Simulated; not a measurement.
Values are calculated unless marked as measured or tabulated.
Ce4+, configuration [Xe].

Level of theory: scalar-relativistic Kohn-Sham, OLYP, spin-polarised, spherical densities, point nucleus (a radial shooting solver on a logarithmic mesh with Libxc functionals).

Energy parts (hartree):
total: -8861.0182
kinetic: 9392.5810
electron-nucleus: -21376.4006
Hartree: 3333.9835
exchange-correlation: -211.1822

Orbitals (lengths in bohr, moments of r in powers of bohr; <r^-3> diverges for s and p1/2):
1s: occ. 2; eigenvalue (hartree) -1481.437
2s: occ. 2; eigenvalue (hartree) -238.7792
2p: occ. 6; eigenvalue (hartree) -214.0456; <r^-3> 7970
3s: occ. 2; eigenvalue (hartree) -52.79018
3p: occ. 6; eigenvalue (hartree) -44.92505; <r^-3> 1597
3d: occ. 10; eigenvalue (hartree) -33.76796; <r^-3> 219.1
4s: occ. 2; eigenvalue (hartree) -11.99393
4p: occ. 6; eigenvalue (hartree) -9.41399; <r^-3> 348.3
4d: occ. 10; eigenvalue (hartree) -5.69799; <r^-3> 39.69
5s: occ. 2; eigenvalue (hartree) -2.90626
5p: occ. 6; eigenvalue (hartree) -2.21299; <r^-3> 59.37
4f: occ. 0; eigenvalue (hartree) -1.75130; <r^-3> 5.016
5d: occ. 0; eigenvalue (hartree) -1.30623; <r^-3> 4.854
6s: occ. 0; eigenvalue (hartree) -1.10659
6p: occ. 0; eigenvalue (hartree) -0.91325; <r^-3> 13.56

The highest occupied level is 5p at -60.219 eV. The density falls to 0.001 e/bohr^3 at r = 3.31 bohr. For comparison, the ionisation energy in NIST's Atomic Spectra Database is 65.6 eV (semi-empirical). In exact Kohn-Sham theory the highest level is minus the ionisation energy, but local and semilocal functionals leave it too shallow, through self-interaction and a potential that decays too fast; potentials with the right tail come closer.

The calculation behind this needed 0.32 s of wall time on one thread (processor not recorded).
